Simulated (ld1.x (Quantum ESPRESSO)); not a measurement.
## Building the PAW potential for hafnium (PBE, scalar-relativistic).

ld1.x (Quantum ESPRESSO) 7.5 input, shortened:

```
&input
   title='Hf', zed=72., rel=1, dft='PBE', iswitch=3,
   config='[Xe] 4f14 5d2 6s2 6p0'
 /
 &inputp
   pseudotype=3, lpaw=.true., tm=.true., lloc=-2, rcloc=1.90,
   nlcc=.true., rcore=1.30,
   which_augfun='BG', rmatch_augfun=1.30
 /
6
5S  1  0   2.00   0.00  1.45  1.70  0.0
6S  2  0   2.00   0.00  1.45  1.70  0.0
5P  2  1   6.00   0.00  2.65  2.85  0.0
6P  3  1   0.00   0.00  2.65  2.85  0.0
5D  3  2   2.00   0.00  1.95  2.25  0.0
5D  3  2   0.00   1.40  1.95  2.25  0.0
 &test
   configts(1)='5s2 5p6 5d2 6s2 6p0'
 /
```

**Question.** Does the generator finish with these settings?

**Answer.** Yes, a potential is produced and its reference levels are reproduced.

**Question.** Estimate the cutoffs (Ry, on a coarse ladder) from which the occupation-weighted sum of valence levels, in a spherical-Bessel basis at the reference potential, stays within 10 and 1 mRy of its value at 400 Ry.

**Answer.** 21 Ry and 35 Ry.

**Question.** What does a ghost test show?

**Answer.** No extra level below or beside the all-electron valence levels (s, p, d, f tested).

**Question.** Is the overlap operator S = 1 + Σ q|β⟩⟨β| positive definite (Bessel basis up to 400 Ry)?

**Answer.** Yes: its lowest eigenvalue is 0.13 (s channel).

**Question.** Tests: 5s2 5p6 5d2 6s1 6p0; 5s2 5p6 5d2 6s0 6p0; 5s2 5p6 5d1 6s0 6p0; 5s2 5p6 5d3 6s0 6p0; 5s1 5p6 5d2 6s2 6p0; 5s2 5p6 5d2 6s0 6p2; 5s2 5p6 5d2.5 6s1.5 6p0. Which has the largest error in its energy relative to the reference configuration, and how large is it?

**Answer.** 5s1 5p6 5d2 6s2 6p0, with -211 meV (all-electron minus pseudo) on +73.09 eV.

Timing: the calculation behind this needed 3 s of wall time on one thread (processor not recorded).
